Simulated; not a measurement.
Values are calculated unless marked as measured or tabulated.
All-electron atom: Li in [He] 2s1. Code: a radial shooting solver on a logarithmic mesh with Libxc functionals. Model: Dirac Kohn-Sham, PBE, spin-unpolarised, spherical densities, point nucleus.

Unscreened Slater integrals over Kohn-Sham orbitals (eV). Large and small components are both included. Empty in this configuration: 2p1/2.

\begin{tabular}{lr}
integral & value \\ \hline
F0(2s1/2,2s1/2) & 6.3213 \\
F0(2s1/2,1s1/2) & 8.8568 \\
G0(2s1/2,1s1/2) & 0.47804 \\
F0(2s1/2,2p1/2) & 5.5213 \\
G1(2s1/2,2p1/2) & 3.4170 \\
F0(1s1/2,1s1/2) & 44.425 \\
F0(1s1/2,2p1/2) & 7.0105 \\
G1(1s1/2,2p1/2) & 0.27256 \\
F0(2p1/2,2p1/2) & 4.9392 \\
\end{tabular}

Timing: the calculation behind this took 0.06 s of wall time on one thread (processor not recorded).
